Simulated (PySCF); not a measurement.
PySCF job for diphosphane (H4P2), SMILES PP, PBE0/def2-TZVPD, in the anti (C2h) conformer, whose dipole vanishes by symmetry; in the gas phase the molecule is mainly gauche (C2), which is polar. Geometry optimised at TPSSh-D3(BJ)/def2-TZVP.

```python
import numpy as np
from pyscf import gto, scf, dft, lo
from pyscf.data import radii
from pyscf.prop.polarizability import rks as pol

mol = gto.M(
    atom='''
    P    -1.11194436   -0.13097052    0.00000000
    P     1.11194436    0.13097052   -0.00000000
    H    -1.31433083    0.83102329    1.02347271
    H    -1.31433082    0.83102325   -1.02347275
    H     1.31433082   -0.83102325    1.02347275
    H     1.31433083   -0.83102329   -1.02347271
    ''',
    basis='def2-TZVPD',
    charge=0,
    spin=0,
    symmetry=True,
    max_memory=1600,
    verbose=4,
)
mf = dft.RKS(mol, xc='pbe0').density_fit(auxbasis='def2-universal-jkfit')
mf.grids.level = 3
mf.conv_tol = 1e-10
mf.max_cycle = 100
mf.kernel()
mf.analyze()

# [left out here: the lines that compute and print the populations, bond orders and multipoles]
```

Output:

```
PySCF version 2.14.0

[INPUT] verbose = 4
[INPUT] num. atoms = 6
[INPUT] num. electrons = 34
[INPUT] charge = 0
[INPUT] spin (= nelec alpha-beta = 2S) = 0
[INPUT] symmetry True subgroup None
[INPUT] Mole.unit = angstrom
[INPUT] Symbol           X                Y                Z      unit          X                Y                Z       unit  Magmom
[INPUT]  1 P     -1.111944360000  -0.130970520000   0.000000000000 AA   -2.101270306155  -0.247498413192   0.000000000000 Bohr   0.0
[INPUT]  2 P      1.111944360000   0.130970520000   0.000000000000 AA    2.101270306155   0.247498413192   0.000000000000 Bohr   0.0
[INPUT]  3 H     -1.314330830000   0.831023290000   1.023472710000 AA   -2.483725305772   1.570406421235   1.934083117866 Bohr   0.0
[INPUT]  4 H     -1.314330820000   0.831023250000  -1.023472750000 AA   -2.483725286875   1.570406345646  -1.934083193455 Bohr   0.0
[INPUT]  5 H      1.314330820000  -0.831023250000   1.023472750000 AA    2.483725286875  -1.570406345646   1.934083193455 Bohr   0.0
[INPUT]  6 H      1.314330830000  -0.831023290000  -1.023472710000 AA    2.483725305772  -1.570406421235  -1.934083117866 Bohr   0.0

nuclear repulsion = 88.3392046913333
point group symmetry = C2h
symmetry origin: [ 0.00000000e+00 -6.53072367e-18  0.00000000e+00]
symmetry axis x: [ 1.00000000e+00 -1.69439840e-09  2.12689593e-09]
symmetry axis y: [ 1.69439844e-09  1.00000000e+00 -1.68632509e-08]
symmetry axis z: [-2.12689590e-09  1.68632508e-08  1.00000000e+00]
num. orbitals of irrep Ag = 38
num. orbitals of irrep Bg = 23
num. orbitals of irrep Au = 23
num. orbitals of irrep Bu = 38
number of shells = 50
number of NR pGTOs = 182
number of NR cGTOs = 122
basis = def2-TZVPD
ecp = {}


[settings echo left out]
init E= -684.720500627711
HOMO (Ag) = -0.260790860607921  LUMO (Bu) = -0.0551914838142533  gap/eV = 5.59464
cycle= 1 E= -684.853770195641  delta_E= -0.133  |g|= 0.133  |ddm|= 1.65
HOMO (Ag) = -0.241641260482234  LUMO (Bu) = -0.00698623829437928  gap/eV = 6.38529
[...]
MO #18 (Bu #7), energy= -0.0150401966681102 occ= 0
MO #19 (Ag #8), energy= -0.00349773877621296 occ= 0
MO #20 (Bg #3), energy= 0.0113017560907425 occ= 0
MO #21 (Au #3), energy= 0.0237820937165791 occ= 0
MO #22 (Bu #8), energy= 0.0484569938426436 occ= 0
MO #23 (Ag #9), energy= 0.0708252041408954 occ= 0
MO #24 (Ag #10), energy= 0.085466401646304 occ= 0
MO #25 (Au #4), energy= 0.0929338744156745 occ= 0
MO #26 (Bu #9), energy= 0.0953213110212516 occ= 0
MO #27 (Bg #4), energy= 0.122333316617122 occ= 0
MO #28 (Au #5), energy= 0.122535468988326 occ= 0
MO #29 (Bu #10), energy= 0.125711761025293 occ= 0
MO #30 (Ag #11), energy= 0.137254401358481 occ= 0
MO #31 (Bu #11), energy= 0.149007441236527 occ= 0
MO #32 (Bu #12), energy= 0.175070332463481 occ= 0
MO #33 (Bg #5), energy= 0.189811816613453 occ= 0
MO #34 (Ag #12), energy= 0.203296153543475 occ= 0
MO #35 (Au #6), energy= 0.218292179545567 occ= 0
MO #36 (Bu #13), energy= 0.221212905196348 occ= 0
MO #37 (Au #7), energy= 0.241875941517853 occ= 0
MO #38 (Bu #14), energy= 0.253704330209985 occ= 0
MO #39 (Ag #13), energy= 0.261247657543718 occ= 0
MO #40 (Bg #6), energy= 0.274371148861625 occ= 0
MO #41 (Ag #14), energy= 0.281507162702651 occ= 0
MO #42 (Bg #7), energy= 0.288010607576853 occ= 0
MO #43 (Ag #15), energy= 0.312928969031159 occ= 0
MO #44 (Bg #8), energy= 0.315350432092421 occ= 0
MO #45 (Au #8), energy= 0.347161814273591 occ= 0
MO #46 (Bu #15), energy= 0.348069743432465 occ= 0
MO #47 (Ag #16), energy= 0.36607241296997 occ= 0
MO #48 (Ag #17), energy= 0.385103194948501 occ= 0
MO #49 (Bu #16), energy= 0.409605228264111 occ= 0
MO #50 (Au #9), energy= 0.429159464778784 occ= 0
MO #51 (Bu #17), energy= 0.430632540173226 occ= 0
MO #52 (Au #10), energy= 0.448382941385081 occ= 0
MO #53 (Bu #18), energy= 0.459370120084149 occ= 0
MO #54 (Bg #9), energy= 0.465799621141301 occ= 0
MO #55 (Ag #18), energy= 0.481005644448139 occ= 0
MO #56 (Bu #19), energy= 0.489614319673265 occ= 0
MO #57 (Ag #19), energy= 0.552149689323294 occ= 0
MO #58 (Bg #10), energy= 0.555772843879651 occ= 0
MO #59 (Ag #20), energy= 0.579379222634191 occ= 0
MO #60 (Bg #11), energy= 0.586715035463486 occ= 0
MO #61 (Au #11), energy= 0.604091547608451 occ= 0
MO #62 (Bu #20), energy= 0.658940262238982 occ= 0
MO #63 (Ag #21), energy= 0.677085490909992 occ= 0
MO #64 (Bg #12), energy= 0.707046472628341 occ= 0
MO #65 (Bu #21), energy= 0.728950559657505 occ= 0
MO #66 (Au #12), energy= 0.739107703135993 occ= 0
MO #67 (Ag #22), energy= 0.829208588213163 occ= 0
MO #68 (Bu #22), energy= 0.954722960137236 occ= 0
MO #69 (Ag #23), energy= 1.1942182871897 occ= 0
MO #70 (Bg #13), energy= 1.21242503005586 occ= 0
MO #71 (Au #13), energy= 1.22005916126253 occ= 0
MO #72 (Bu #23), energy= 1.24944366488308 occ= 0
MO #73 (Ag #24), energy= 1.26040183792515 occ= 0
MO #74 (Au #14), energy= 1.28883728640794 occ= 0
MO #75 (Bg #14), energy= 1.31187545936841 occ= 0
MO #76 (Ag #25), energy= 1.35109110498 occ= 0
MO #77 (Bu #24), energy= 1.35889693314253 occ= 0
MO #78 (Au #15), energy= 1.37028162047762 occ= 0
MO #79 (Bu #25), energy= 1.37718710083576 occ= 0
MO #80 (Ag #26), energy= 1.3784487626586 occ= 0
MO #81 (Bg #15), energy= 1.3984448687757 occ= 0
MO #82 (Bu #26), energy= 1.41261072171791 occ= 0
MO #83 (Au #16), energy= 1.41896509027385 occ= 0
MO #84 (Ag #27), energy= 1.45170402266093 occ= 0
MO #85 (Bu #27), energy= 1.46464541228344 occ= 0
MO #86 (Bg #16), energy= 1.5134915868005 occ= 0
MO #87 (Au #17), energy= 1.51934861198889 occ= 0
MO #88 (Bu #28), energy= 1.52925663130177 occ= 0
MO #89 (Bu #29), energy= 1.54771080252988 occ= 0
MO #90 (Ag #28), energy= 1.67639419996129 occ= 0
MO #91 (Ag #29), energy= 1.72622414949066 occ= 0
MO #92 (Bu #30), energy= 1.74579347317139 occ= 0
MO #93 (Bg #17), energy= 1.79857439275734 occ= 0
MO #94 (Au #18), energy= 1.82000980615696 occ= 0
MO #95 (Ag #30), energy= 1.82928321648822 occ= 0
MO #96 (Bg #18), energy= 1.84712267456262 occ= 0
MO #97 (Au #19), energy= 1.87512959389267 occ= 0
MO #98 (Bg #19), energy= 1.93319457736443 occ= 0
MO #99 (Ag #31), energy= 1.95235975159147 occ= 0
MO #100 (Bu #31), energy= 2.13690900409836 occ= 0
MO #101 (Ag #32), energy= 2.15402728976758 occ= 0
MO #102 (Bu #32), energy= 2.23549649413692 occ= 0
MO #103 (Ag #33), energy= 2.23669169494069 occ= 0
MO #104 (Au #20), energy= 2.23693733672846 occ= 0
MO #105 (Bg #20), energy= 2.2401637452081 occ= 0
MO #106 (Bu #33), energy= 2.514959872231 occ= 0
MO #107 (Ag #34), energy= 2.60589643202058 occ= 0
MO #108 (Bu #34), energy= 2.69550880511535 occ= 0
MO #109 (Bg #21), energy= 2.79116169066263 occ= 0
MO #110 (Au #21), energy= 2.81993002450949 occ= 0
MO #111 (Au #22), energy= 2.88234301647712 occ= 0
MO #112 (Ag #35), energy= 2.89817098227963 occ= 0
MO #113 (Bg #22), energy= 2.94967308025195 occ= 0
MO #114 (Bu #35), energy= 2.9588552773765 occ= 0
MO #115 (Bu #36), energy= 7.43871488453011 occ= 0
MO #116 (Au #23), energy= 7.45572283184356 occ= 0
MO #117 (Ag #36), energy= 7.50168642772377 occ= 0
MO #118 (Bg #23), energy= 7.52140437083787 occ= 0
MO #119 (Ag #37), energy= 7.60663087396283 occ= 0
MO #120 (Bu #37), energy= 7.70011349602351 occ= 0
MO #121 (Bu #38), energy= 14.3549454487308 occ= 0
MO #122 (Ag #38), energy= 14.4489781002109 occ= 0
 ** Mulliken pop on meta-lowdin orthogonal AOs  **
 ** Mulliken pop  **
pop of  0 P 1s            1.99997
pop of  0 P 2s            1.99806
pop of  0 P 3s            1.63090
pop of  0 P 4s            0.00455
pop of  0 P 5s            0.00041
pop of  0 P 6s            0.00006
pop of  0 P 2px           1.99984
pop of  0 P 2py           1.99988
pop of  0 P 2pz           1.99984
pop of  0 P 3px           1.01628
pop of  0 P 3py           1.37852
pop of  0 P 3pz           0.94296
pop of  0 P 4px           0.00451
pop of  0 P 4py           0.00251
pop of  0 P 4pz           0.00733
pop of  0 P 5px           0.00038
pop of  0 P 5py           0.00028
pop of  0 P 5pz           0.00056
pop of  0 P 6px           0.00018
pop of  0 P 6py           0.00023
pop of  0 P 6pz           0.00015
pop of  0 P 3dxy          0.00555
pop of  0 P 3dyz          0.01461
pop of  0 P 3dz^2         0.00291
pop of  0 P 3dxz          0.00127
pop of  0 P 3dx2-y2       0.01222
pop of  0 P 4dxy          0.00040
pop of  0 P 4dyz          0.00143
pop of  0 P 4dz^2         0.00043
pop of  0 P 4dxz          0.00087
pop of  0 P 4dx2-y2       0.00038
pop of  0 P 5dxy          0.00041
pop of  0 P 5dyz          0.00009
pop of  0 P 5dz^2         0.00004
pop of  0 P 5dxz          0.00048
pop of  0 P 5dx2-y2       0.00002
pop of  0 P 4f-3          0.00014
pop of  0 P 4f-2          0.00006
pop of  0 P 4f-1          0.00067
pop of  0 P 4f+0          0.00004
pop of  0 P 4f+1          0.00028
pop of  0 P 4f+2          0.00007
pop of  0 P 4f+3          0.00052
pop of  1 P 1s            1.99997
pop of  1 P 2s            1.99806
pop of  1 P 3s            1.63090
pop of  1 P 4s            0.00455
pop of  1 P 5s            0.00041
pop of  1 P 6s            0.00006
pop of  1 P 2px           1.99984
pop of  1 P 2py           1.99988
pop of  1 P 2pz           1.99984
pop of  1 P 3px           1.01628
pop of  1 P 3py           1.37852
pop of  1 P 3pz           0.94296
pop of  1 P 4px           0.00451
pop of  1 P 4py           0.00251
pop of  1 P 4pz           0.00733
pop of  1 P 5px           0.00038
pop of  1 P 5py           0.00028
pop of  1 P 5pz           0.00056
pop of  1 P 6px           0.00018
pop of  1 P 6py           0.00023
pop of  1 P 6pz           0.00015
pop of  1 P 3dxy          0.00555
pop of  1 P 3dyz          0.01461
pop of  1 P 3dz^2         0.00291
pop of  1 P 3dxz          0.00127
pop of  1 P 3dx2-y2       0.01222
pop of  1 P 4dxy          0.00040
pop of  1 P 4dyz          0.00143
pop of  1 P 4dz^2         0.00043
pop of  1 P 4dxz          0.00087
pop of  1 P 4dx2-y2       0.00038
pop of  1 P 5dxy          0.00041
pop of  1 P 5dyz          0.00009
pop of  1 P 5dz^2         0.00004
pop of  1 P 5dxz          0.00048
pop of  1 P 5dx2-y2       0.00002
pop of  1 P 4f-3          0.00014
pop of  1 P 4f-2          0.00006
pop of  1 P 4f-1          0.00067
pop of  1 P 4f+0          0.00004
pop of  1 P 4f+1          0.00028
pop of  1 P 4f+2          0.00007
pop of  1 P 4f+3          0.00052
pop of  2 H 1s            0.97227
pop of  2 H 2s            0.00504
pop of  2 H 3s            0.00103
pop of  2 H 2px           0.00051
pop of  2 H 2py           0.00184
pop of  2 H 2pz           0.00198
pop of  2 H 3px           0.00067
pop of  2 H 3py           0.00111
pop of  2 H 3pz           0.00041
pop of  3 H 1s            0.97227
pop of  3 H 2s            0.00504
pop of  3 H 3s            0.00103
pop of  3 H 2px           0.00051
pop of  3 H 2py           0.00184
pop of  3 H 2pz           0.00198
pop of  3 H 3px           0.00067
pop of  3 H 3py           0.00111
pop of  3 H 3pz           0.00041
pop of  4 H 1s            0.97227
pop of  4 H 2s            0.00504
pop of  4 H 3s            0.00103
pop of  4 H 2px           0.00051
pop of  4 H 2py           0.00184
pop of  4 H 2pz           0.00198
pop of  4 H 3px           0.00067
pop of  4 H 3py           0.00111
pop of  4 H 3pz           0.00041
pop of  5 H 1s            0.97227
pop of  5 H 2s            0.00504
pop of  5 H 3s            0.00103
pop of  5 H 2px           0.00051
pop of  5 H 2py           0.00184
pop of  5 H 2pz           0.00198
pop of  5 H 3px           0.00067
pop of  5 H 3py           0.00111
pop of  5 H 3pz           0.00041
 [note: PySCF takes these on meta-Lowdin orbitals]
 ** Mulliken atomic charges  **
charge of    0P =     -0.03029
charge of    1P =     -0.03029
charge of    2H =      0.01514
charge of    3H =      0.01514
charge of    4H =      0.01514
charge of    5H =      0.01514
Dipole moment(X, Y, Z, Debye):  0.00000,  0.00000,  0.00000
Mulliken charges [-0.2744 -0.2744  0.1372  0.1372  0.1372  0.1372] spin [0. 0. 0. 0. 0. 0.]
lowdin charges [ 0.3538  0.3538 -0.1769 -0.1769 -0.1769 -0.1769] spin [0. 0. 0. 0. 0. 0.]
meta_lowdin charges [-0.0303 -0.0303  0.0151  0.0151  0.0151  0.0151] spin [0. 0. 0. 0. 0. 0.]
IAO charges [ 0.0156  0.0156 -0.0078 -0.0078 -0.0078 -0.0078] spin [0. 0. 0. 0. 0. 0.]
bond order P1-P2: Mayer 1.113, Wiberg (Lowdin) 1.567
bond order P1-H3: Mayer 0.916, Wiberg (Lowdin) 1.192
bond order P2-H3: Mayer 0.003, Wiberg (Lowdin) 0.185
bond order P1-H4: Mayer 0.916, Wiberg (Lowdin) 1.192
bond order P2-H4: Mayer 0.003, Wiberg (Lowdin) 0.185
bond order H3-H4: Mayer 0.003, Wiberg (Lowdin) 0.170
bond order P1-H5: Mayer 0.003, Wiberg (Lowdin) 0.185
bond order P2-H5: Mayer 0.916, Wiberg (Lowdin) 1.192
bond order P1-H6: Mayer 0.003, Wiberg (Lowdin) 0.185
bond order P2-H6: Mayer 0.916, Wiberg (Lowdin) 1.192
bond order H5-H6: Mayer 0.003, Wiberg (Lowdin) 0.170
dipole / D [ 0.  0. -0.] traceless quadrupole (Buckingham) / D A [[-1.3727 -4.4206  0.    ]
 [-4.4206 -1.7645  0.    ]
 [ 0.      0.      3.1372]]
ESP charges [-0.2359 -0.2359  0.118   0.118   0.118   0.118 ]
Isotropic polarizability 58.456531378
Polarizability anisotropy 24.5769258209
```

Self-consistency was reached.
